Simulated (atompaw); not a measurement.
# As: PAW (atompaw) pseudisation with PBE, scalar-relativistic reference atom.

The input file (atompaw 4.2.0.5):

```
As 33
GGA-PBE scalarrelativistic loggrid 1500 logderivrange -3 5 201
4 4 3 0 0 0
4 1 3
0 0 0
c
c
c
v
c
c
v
c
2
2.20 1.95 1.55 1.90
y
2.15
n
y
0.2
n
y
-0.05
n
custom rrkj gramschmidtortho besselshape
bessel
2.20
1.35
2.20
2.20
2.20
PWSCFOUT
UPFDX 0.0125d0 UPFXMIN -7.d0 UPFZMESH 33.d0
END
```

Command:

```bash
atompaw < As.input > As.log
```

Output (summary file):

```
Completed calculations for As (AE)

 Exchange-correlation type: GGA, Perdew-Burke-Ernzerhof

 Radial integration grid is logarithmic
 r0 =   2.5579037E-04 h =   8.4410822E-03   n =      1500 rmax =   8.0000000E+01

 Scalar relativistic calculation

 AEatom converged in  44 iterations
   nz     =  33.00
   delta  =       9.973323633594E-17

 All Electron Orbital energies:
  n  l      occupancy      energy
  1  0      2.0000000E+00 -8.6136952E+02
  2  0      2.0000000E+00 -1.0927484E+02
  3  0      2.0000000E+00 -1.3987206E+01
  4  0      2.0000000E+00 -1.0653065E+00
  2  1      6.0000000E+00 -9.5816696E+01
  3  1      6.0000000E+00 -9.8251152E+00
  4  1      3.0000000E+00 -3.8182663E-01
  3  2      1.0000000E+01 -2.9873931E+00

 Total energy
   Total                    :    -4521.61307781470441

 ---
 Completed calculations for As (SC)

 Exchange-correlation type: GGA, Perdew-Burke-Ernzerhof

 Radial integration grid is logarithmic
 r0 =   2.5579037E-04 h =   8.4410822E-03   n =      1500 rmax =   8.0000000E+01

 Scalar relativistic calculation

 SCatom converged in   2 iterations
   nz     =  33.00
   delta  =       7.049226355359E-17

 Valence Electron Orbital energies:
  n  l      occupancy      energy
   4  0      2.0000000E+00 -1.0653065E+00
   4  1      3.0000000E+00 -3.8182663E-01

 Total energy
   Total                    :    -4521.61307781481446
   Valence                  :     -175.64530392126750

 PAW parameters:
       lmax =            2
         rc =    2.2132330134256661
        irc =         1075
   rc_shape =    1.9499866293751995
    rc_vloc =    1.5525204698859403
    rc_core =    1.9012202276975163
   Vloc: truncated form - Vps(r)=A.sin(qr)/r for r<rc
   Projector type: RRKJ pseudization + Gram-Schmidt ortho.
   Bessel compensation charge shape zeroed at   1.9500E+00

 Number of basis functions     5
 No.   n  nodes  l      Energy         Cp coeff         Occ
  1    4    3    0   -0.1065307E+01  0.1000000E+01  0.2000000E+01
  2  999    4    0    0.2150000E+01 -0.1742543E+00  0.0000000E+00
  3    4    2    1   -0.3818266E+00  0.1000000E+01  0.3000000E+01
  4  999    3    1    0.2000000E+00  0.7117924E-02  0.0000000E+00
  5  999    1    2   -0.5000000E-01  0.1000000E+01  0.0000000E+00

 Eigenvalues of overlap operator (in the basis of projectors):
    1        3.71376137E-01
    2        3.80426115E-01
    3        2.47415085E+00
    4        3.72253144E+00
    5        3.08092573E+01

 Orbital leakage outside PAW augmentation regions
   orb  is_core?  %out_of_sphere
   1 0    T           0.00
   2 0    T           0.00
   3 0    T           0.00
   4 0    F          30.46
   2 1    T           0.00
   3 1    T           0.01
   4 1    F          56.33
   3 2    T           0.26

 Summary of PAW energies
   Total valence energy     :   -175.64531698653428
   Smooth energy            :     13.59435575220418
   One center               :   -189.23967273873845
   Smooth kinetic           :      5.03477557737469
   Vloc energy              :      1.93421085934617
   Smooth exch-corr         :     -4.93292056650691
   One-center xc            :   -162.27861419851720
```

The run took about 5.3 s on one core of a shared server CPU.
